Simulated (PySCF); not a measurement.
Cyclopentanecarbonitrile, C6H9N.
Geometry (GFN2-xTB, Å), atoms numbered from 1 in this order:
```
atom  x, y, z in Å
N1     2.7468    0.6256   -1.5667
C2     1.9982    0.4696   -0.7162
C3     1.0339    0.2669    0.3351
C4    -0.1565    1.2404    0.1741
C5    -1.2690    0.3860   -0.4277
C6    -1.0808   -0.9592    0.2664
C7     0.4355   -1.1594    0.2500
H8     1.5440    0.4303    1.2892
H9     0.1002    2.0960   -0.4503
H10   -0.4589    1.6101    1.1547
H11   -2.2560    0.8143   -0.2600
H12   -1.1156    0.2741   -1.5024
H13   -1.4422   -0.8971    1.2946
H14   -1.6068   -1.7700   -0.2346
H15    0.7397   -1.6300   -0.6871
H16    0.7800   -1.7887    1.0694
```

The calculation used TDDFT wB97X-D/def2-SVPD, vertical, gas phase, core orbitals frozen in the response (PySCF 2.14.0, density-fitted response routines).

```
state  E (eV)  E (kJ/mol)  λ (nm)       f  |μ| (D)     main configurations (H = HOMO, L = LUMO)
   S1    7.84         756   158.1  0.0009     0.17          H→L (23%), H→L+4 (15%), H→L+1 (13%)
   S2    8.19         790   151.4  0.0045     0.38      H-1→L (19%), H→L+2 (17%), H-1→L+5 (14%)
   S3    8.22         793   150.8  0.0053     0.41       H-1→L+2 (31%), H-1→L+4 (22%), H→L (9%)
   S4    9.00         869   137.7   0.018     0.73          H→L (41%), H→L+3 (21%), H→L+1 (14%)
   S5    9.04         872   137.1   0.018     0.72                   H-1→L (48%), H-1→L+3 (24%)
   S6    9.28         895   133.6  0.0010     0.17                     H-2→L (55%), H-3→L (17%)
   S7    9.34         902   132.7   0.016     0.68                     H-3→L (31%), H-2→L (24%)
   S8    9.56         922   129.7  0.0040     0.33  H-3→L+2 (30%), H-3→L+4 (13%), H-3→L+5 (10%)
```

Triplets (Tamm–Dancoff): T1 6.62 eV, H→L+2 (16%), H-1→L+4 (13%), H-1→L (10%); T2 7.24 eV, H→L (14%), H-1→L+2 (14%), H→L+5 (14%); T3 7.25 eV, H→L+2 (20%), H→L+4 (14%), H-1→L+5 (11%).

The lowest singlet comes at 158 nm (756 kJ/mol) in the vacuum ultraviolet; it is very weak; its leading configuration is HOMO→LUMO (23%). The largest oscillator strength of a single state is 0.018. Löwdin shares by element: HOMO carbon 41% or more, nitrogen 37% (atoms not listed hold the other 22%); LUMO carbon 28% or more, hydrogen 11% or more (atoms not listed hold the other 61%). The listed states span 1.72 eV, and the widest gap between neighbours is 0.78 eV (S3 to S4). Weighted by f, the mean energy of these states is 9.00 eV. The oscillator strengths of these states sum to 0.068; summed over the whole spectrum of an exact calculation they would give the number of electrons, 52 (Thomas–Reiche–Kuhn). Only the lowest 8 singlets were computed, as vertical energies without vibronic structure.

One conformer stands for the species.

Run time: the TDDFT wB97X-D/def2-SVPD run behind this (16 atoms in its input) took 47 s (wall time) on one thread (processor not recorded).
